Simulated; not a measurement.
Starting geometry of a relaxation: H2Li2, start arrangement: centred triangle, atoms in the order Li-H-Li-H.

```xyz
4

Li     0.0000     0.0000     0.0000
H      1.9239     0.0000     0.0000
Li    -0.9619     1.6661     0.0000
H     -0.9619    -1.6661     0.0000
```
Charge 0, spin multiplicity 1.

**Question.** Does this structure survive relaxation with CCSD(T)/def2-TZVP, restricted, no frozen orbitals, and what comes out?

**Answer.** After 11 energy evaluations the energy has fallen by 4.31 eV and the atoms rearrange to a network that is planar, 4 bonds (2 H with 2 neighbours, 2 Li with 2 neighbours). Against the start: No longer counted as bonds: Li1–Li3 (1.92 → 2.26 Å). Newly counted as bonds: Li1–H2 (1.92 → 1.73 Å), Li1–H4 (1.92 → 1.73 Å), H2–Li3 (3.33 → 1.73 Å), Li3–H4 (3.33 → 1.73 Å). The end point (D2h): minimum.

Final geometry:
Bond lengths (Å): Li1–H2 1.728, Li1–H4 1.728, H2–Li3 1.729, Li3–H4 1.729; angles (°): H2–Li1–H4 98.2, Li1–H2–Li3 81.8, H2–Li3–H4 98.1, Li1–H4–Li3 81.8.

Bonds are judged by distance (1.2 times the sum of covalent radii, 1.32 for bridging hydrogen, 1.5 where pieces are held stiffly; atoms across a flat four-ring of two O, N, S or halogen bridges, and doubly bridged s-block atoms, are not joined).
